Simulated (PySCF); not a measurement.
Predicted microwave data (PBE0-D3(BJ)/def2-SVP geometry optimisation, gas phase, def2 core potentials past Kr in PySCF) for one isomer of C5H11InN2:

```
Rotational constants : A = 2024, B = 785.5, C = 575.7 MHz
Dipole components    : |μa| = 7.90 D, |μb| = 0.02 D, |μc| = 0.01 D
Inertial defect      : -15.31 u·Å²
κ                    : -0.71
```

Task: Which candidate fits, each taken in the one conformer that was computed?
A. `[CH3][In]1([CH3])[NH]C=CC=[NH]->1` (InMe2(nacnacH))
B. In(IMe)H3 (`[H][In]([H])([H])<-[c-]1n(C)cc[n+]1C`)

Result: B. It is [H][In]([H])([H])<-[c-]1n(C)cc[n+]1C, an asymmetric top. The candidates at the same level (rigid rotor, commonest isotopes):

```csv
SMILES,A (MHz),B (MHz),C (MHz),μa (D),μb (D),μc (D),Δ (u·Å²),point group,rotor
[H][In]([H])([H])<-[c-]1n(C)cc[n+]1C,2024,785.5,575.7,7.90,0.02,0.01,-15.31,–,asymmetric top
[CH3][In]1([CH3])[NH]C=CC=[NH]->1,2011,937.4,935.5,1.32,0.03,0.02,-250.19,near C2v,–
```

`[CH3][In]1([CH3])[NH]C=CC=[NH]->1` has C 62 % too high. No structure here is proved a minimum.

Cost: of two timed runs behind this (PBE0-D3(BJ)/def2-SVP geometry optimisation; inputs of 19 atoms), the shorter needed 3.1 min of wall time and the longer 3.8 min, on one thread of Arm Neoverse V1 or Arm Neoverse V2. The hosts were shared, so the times are rough.
